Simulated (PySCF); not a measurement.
**The 38-electron isoelectronic series, spin-free X2C**

Calculated with PySCF 2.14 from differences of total energies of unrestricted determinants, without spin-orbit coupling. Each ion has its own even-tempered basis scaled to its charge (18s14p8d4f3g for the first); frozen: [Ar] 3d10. Ionisation energies in eV.

| ion | configuration | UHF | MP2 (outer shells) | LDA | PBE | PBE0 | r2SCAN | NIST (with spin-orbit, Breit and QED) |
| --- | --- | --- | --- | --- | --- | --- | --- | --- |
| Bk⁵⁹⁺ | [Kr] 4d2 (3F) | 3754.2 | 3753.9 | 3755.6 | 3756.0 | 3756.0 | 3755.9 | 3797 ± 7 (t) |
| Cf⁶⁰⁺ | [Kr] 4d2 (3F) | 3871.1 | 3870.7 | 3872.4 | 3872.9 | 3872.9 | 3872.7 | 3915 ± 10 (t) |
| Es⁶¹⁺ | [Kr] 4d2 (3F) | 3990.4 | 3990.0 | 3991.7 | 3992.2 | 3992.2 | 3992.0 | 4038 ± 12 (t) |
| Fm⁶²⁺ | [Kr] 4d2 (3F) | 4110.8 | 4110.5 | 4112.2 | 4112.7 | 4112.7 | 4112.5 | 4160 ± 15 (t) |
| Md⁶³⁺ | [Kr] 4d2 (3F) | 4233.6 | 4233.2 | 4235.0 | 4235.4 | 4235.4 | 4235.3 | 4286 ± 19 (t) |
| No⁶⁴⁺ | [Kr] 4d2 (3F) | 4358.0 | 4357.7 | 4359.4 | 4359.9 | 4359.9 | 4359.8 | 4413 ± 24 (t) |
| Rf⁶⁶⁺ | [Kr] 4d2 (3F) | 4612.2 | 4611.8 | 4613.5 | 4614.0 | 4614.0 | 4613.9 | 4670 ± 40 (t) |
| Db⁶⁷⁺ | [Kr] 4d2 (3F) | 4742.1 | 4741.7 | 4743.4 | 4743.9 | 4743.9 | 4743.8 | 4810 ± 40 (t) |
| Sg⁶⁸⁺ | [Kr] 4d2 (3F) | 4874.0 | 4873.6 | 4875.3 | 4875.8 | 4875.8 | 4875.7 | 4940 ± 50 (t) |

(1) Interpolate the row of Lr⁶⁵⁺.

Each ion has its own basis, which adds noise of up to about 0.1 % along the series.

NIST values marked (s) are semi-empirical, (t) theoretical. Open shells are high-spin determinants of the terms that Hund's rules give.

Spin-orbit coupling of the open shells is absent from the calculated values and included in NIST's; it grows fast with Z.

## Answers

(1) configuration [Kr] 4d2 (3F); UHF 4483.9; MP2 (outer shells) 4483.5; LDA 4485.2; PBE 4485.8; PBE0 4485.8; r2SCAN 4485.6; NIST (with spin-orbit, Breit and QED) 4540 ± 30 (t).
